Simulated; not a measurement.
The numbers below are computed, except where a source is named.
Species: neutral berkelium. Configuration: [Rn] 5f9 7s2.

Code: a radial shooting solver on a logarithmic mesh with Libxc functionals. Model: scalar-relativistic Kohn-Sham, PBE, spin-polarised, spherical densities, finite nucleus; open shells are filled with parallel spins first (spin-orbit coupling, left out, can overturn this in heavy ions); Fermi nuclear charge, rms radius 5.82 fm (estimated from 0.836 A^(1/3) + 0.57 fm); hard spherical wall at 15 bohr.

Energy parts (eV):
part                       energy
total                  -872077.16
kinetic                1048753.28
electron-nucleus      -2228961.81
Hartree                 322280.45
exchange-correlation    -14149.09

Orbitals (lengths in bohr, moments of r in powers of bohr; r(max) is where P^2 peaks):
\begin{tabular}{lrrrrrr}
orbital & occ. & eigenvalue (eV) & <r^2> & <r> & <r^4> & r(max) \\ \hline
1s down & 1 & -132057.9 & 0.0002247 & 0.01260 & 1.471e-07 & 0.007361 \\
1s up & 1 & -132057.9 & 0.0002247 & 0.01260 & 1.471e-07 & 0.007361 \\
2s up & 1 & -25206.70 & 0.003332 & 0.05284 & 0.00001960 & 0.04444 \\
2s down & 1 & -25206.68 & 0.003332 & 0.05284 & 0.00001960 & 0.04444 \\
2p up & 3 & -20540.29 & 0.003069 & 0.04999 & 0.00001887 & 0.03857 \\
2p down & 3 & -20540.28 & 0.003069 & 0.04999 & 0.00001887 & 0.03857 \\
3s up & 1 & -6471.391 & 0.02136 & 0.1365 & 0.0006891 & 0.1262 \\
3s down & 1 & -6470.795 & 0.02136 & 0.1365 & 0.0006890 & 0.1262 \\
3p up & 3 & -5191.652 & 0.02340 & 0.1419 & 0.0008569 & 0.1303 \\
3p down & 3 & -5191.022 & 0.02340 & 0.1419 & 0.0008568 & 0.1303 \\
3d up & 5 & -4167.898 & 0.01958 & 0.1295 & 0.0006666 & 0.1068 \\
3d down & 5 & -4167.404 & 0.01958 & 0.1295 & 0.0006665 & 0.1068 \\
4s up & 1 & -1698.265 & 0.09741 & 0.2939 & 0.01354 & 0.2803 \\
4s down & 1 & -1697.886 & 0.09743 & 0.2939 & 0.01354 & 0.2803 \\
4p up & 3 & -1280.942 & 0.1153 & 0.3188 & 0.01932 & 0.3021 \\
4p down & 3 & -1280.630 & 0.1153 & 0.3188 & 0.01931 & 0.3021 \\
4d up & 5 & -891.3792 & 0.1250 & 0.3298 & 0.02389 & 0.3047 \\
4d down & 5 & -891.0312 & 0.1250 & 0.3298 & 0.02387 & 0.3047 \\
4f up & 7 & -490.0534 & 0.1203 & 0.3215 & 0.02529 & 0.2619 \\
4f down & 7 & -489.4883 & 0.1202 & 0.3214 & 0.02523 & 0.2620 \\
5s up & 1 & -385.3163 & 0.4048 & 0.6019 & 0.2288 & 0.5746 \\
5s down & 1 & -383.4722 & 0.4033 & 0.6008 & 0.2272 & 0.5740 \\
5p up & 3 & -253.2691 & 0.5194 & 0.6804 & 0.3838 & 0.6413 \\
5p down & 3 & -250.8756 & 0.5172 & 0.6789 & 0.3808 & 0.6403 \\
5d up & 5 & -122.5239 & 0.7087 & 0.7901 & 0.7563 & 0.7182 \\
5d down & 5 & -119.6659 & 0.7062 & 0.7884 & 0.7528 & 0.7164 \\
6s up & 1 & -55.3692 & 1.965 & 1.326 & 5.581 & 1.211 \\
6s down & 1 & -52.7043 & 1.998 & 1.336 & 5.800 & 1.214 \\
6p up & 3 & -24.5540 & 3.170 & 1.675 & 15.42 & 1.466 \\
6p down & 3 & -22.6521 & 3.289 & 1.704 & 16.79 & 1.479 \\
5f up & 7 & -4.7196 & 1.900 & 1.228 & 9.259 & 0.8974 \\
7s up & 1 & -4.0478 & 17.67 & 3.940 & 499.5 & 3.299 \\
7s down & 1 & -3.7889 & 18.78 & 4.060 & 565.5 & 3.400 \\
5f down & 2 & -1.9861 & 2.211 & 1.295 & 16.28 & 0.8968 \\
6d up & 0 & -1.1039 & 16.58 & 3.635 & 608.7 & 2.351 \\
7p up & 0 & -0.9013 & 41.21 & 6.037 & 2574 & 5.016 \\
7p down & 0 & -0.8444 & 43.35 & 6.199 & 2816 & 5.167 \\
6d down & 0 & -0.6764 & 21.38 & 4.119 & 985.1 & 2.559 \\
6f down & 0 & 2.0420 & 93.99 & 9.449 & 10440 & 9.725 \\
6f up & 0 & 2.0806 & 93.49 & 9.423 & 10350 & 9.699 \\
\end{tabular}

The highest occupied level is 5f down at -1.986 eV. Summed over all electrons, <r^2> = 92.73 bohr^2, which gives a Langevin (diamagnetic) susceptibility term of -73.4 x 10^-6 cm^3/mol. Spin moment in Bohr magnetons: 5. The electron density at the nucleus is 1.055e+07 e/bohr^3 (large components only). The pressure on the wall is 0.000139 GPa.

Time and hardware: the run behind this took 0.38 s of wall time on one thread (processor not recorded).
